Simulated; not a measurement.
CN, charge +1, singlet, at a GFN2-xTB geometry (a state made from the parent by changing its charge).

Input for the program:
Input:
```yaml
crystal:
  periodic: [false, false, false]
  atoms:
    - {symbol: C, position_ang: [-0.00000000, -0.00000000, -0.59337256]}
    - {symbol: N, position_ang: [0.00000000, 0.00000000, 0.50860505]}
basis:
  gaussian:
    orbitals: STO-3G
hamiltonian:
  xc: revpbe
total_charge: 1
accuracy: high
```

Task: What does this run give for the number of basis functions, total energy?

Result: 
```yaml
number_of_basis_functions: 10
total_energy: -181.930126 Ry
```
